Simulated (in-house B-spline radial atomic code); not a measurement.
**Solving the quasi-particle equation for 7s of Og6+**

Configuration [Rn] 5f14 6d10 7s2, start Hartree-Fock; correlation leaves out the 9 deepest shells. Computed with an all-electron radial atomic-structure program (B-spline basis): all electrons, scalar-relativistic (spin-free one-electron X2C), finite nucleus, each spin shell either full or empty, empty states to l = 9 with an (l + 1/2)⁻⁴ tail; G0W0 by contour deformation at full frequency.

The configuration is carried over from the isoelectronic series.

At the mean-field level ε = -92.284 eV the matrix elements are Σx = -28.455 eV, v_xc = -28.455 eV and Σc(ε) = -2.088 eV, and the slope of the correlation self-energy is dΣc/dω = -0.0217. The quasi-particle energy solves E = ε + Σx − v_xc + Σc(E).

(1) What does the linearised equation give?

(2) How does that compare with the full solution and with static screening?

Answers

(1) Z = 1/(1 − dΣc/dω) = 1/1.0217 = 0.9788. The first-order shift is Σx − v_xc + Σc(ε) = -28.455 − (-28.455) + (-2.088) = -2.088 eV, so E ≈ ε + Z × shift = -92.284 + 0.9788 × (-2.088) = -94.328 eV.

(2) Solving the equation at full frequency dependence gives E = -94.327 eV, where Σc = -2.043 eV and the weight is 0.979; the linearised value is off by 1 meV. Leaving Z out would give -94.372 eV. Static COHSEX puts -4.115 eV in place of Σc and gives -96.399 eV, 2.07 eV deeper.

The calculation behind this took 16 s (wall time) on one thread of Arm Neoverse N1. The host was shared with other jobs, which can slow a run.
